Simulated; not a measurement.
`CC[CH2][AlH][CH3]` → `C[CH2][AlH][CH3]` + `[CH2]` (triplet) at 298.15 K and 1 bar (formal loss of a carbene).

Program: an electronic-structure code. Geometries: PBE0-D4/def2-TZVP. ΔE: electronic, gas phase. CCSD(T)/CBS adds triple-zeta CCSD(T) − MP2 to the extrapolated MP2 energy (def2 sets, frozen cores). This one scheme is used for every species. Triplets are unrestricted, without spin–orbit coupling. One conformer a species, not always the lowest.

```json
{"species": "`CC[CH2][AlH][CH3]`", "CCSD(T)/CBS energy (Eh)": "-400.85199", "H − E (kJ/mol)": "379.5", "S (J/(mol·K))": "380.3"}
{"species": "`C[CH2][AlH][CH3]`", "CCSD(T)/CBS energy (Eh)": "-361.58986", "H − E (kJ/mol)": "301.2", "S (J/(mol·K))": "358.6"}
{"species": "`[CH2]` (triplet)", "CCSD(T)/CBS energy (Eh)": "-39.09499", "H − E (kJ/mol)": "55.4", "S (J/(mol·K))": "195.3"}
```

H − E and S are ideal-gas, rigid-rotor, harmonic terms from PBE0-D4/def2-TZVP, for one conformer and one mirror image of each species, with the whole ground term of open shells counted as degenerate. 1 Eh = 2625.50 kJ/mol, R = 8.31446 J/(mol·K).

Q: By hand: ΔE, ΔH, ΔS and ΔG.

A: ΔE = (-361.58986) + (-39.09499) − (-400.85199) = 0.16714 Eh = 438.8 kJ/mol. Δ(H − E) = 301.2 + 55.4 − 379.5 = -22.9, so ΔH = 415.9 kJ/mol. ΔS = 358.6 + 195.3 − 380.3 = 173.6 J/(mol·K). ΔG = 415.9 − 298.15 × (173.6)/1000 = 364.1 kJ/mol.

Q: By hand: the equilibrium constant, and the temperature at which ΔG would vanish if ΔH and ΔS stayed fixed.

A: log₁₀ K = −ΔG/(RT ln 10) = -63.8. ΔG = 0 at ΔH/ΔS = 2396 K.

The number of gas molecules changes by +1, which sets the sign of ΔS. A doubt of 5 kJ/mol in ΔE shifts log₁₀ K by 0.9 here. Other conformers and mirror images would add mixing entropy, several J/(mol·K) or more a flexible species. Modes under 60 cm⁻¹, often nearly free rotors, make the harmonic entropy too high. A triplet takes part, so the spin changes. These are equilibria of isolated gas molecules and say nothing of rates. Largest T1 diagnostic: 0.011 (customary marks: 0.02 for closed shells, 0.045 for open ones).

Wall-clock times of runs on species here (3 to 16 atoms): PBE0-D4/def2-TZVP relaxation (3 runs), 2.4 to 31 s each; PBE0-D4/def2-TZVP vibrational analysis (3 runs), 1.9 s to 2.2 min each. They ran on 2 to 4 threads of various AMD EPYC and Intel Xeon processors. The hosts were shared, and the program was a development build.
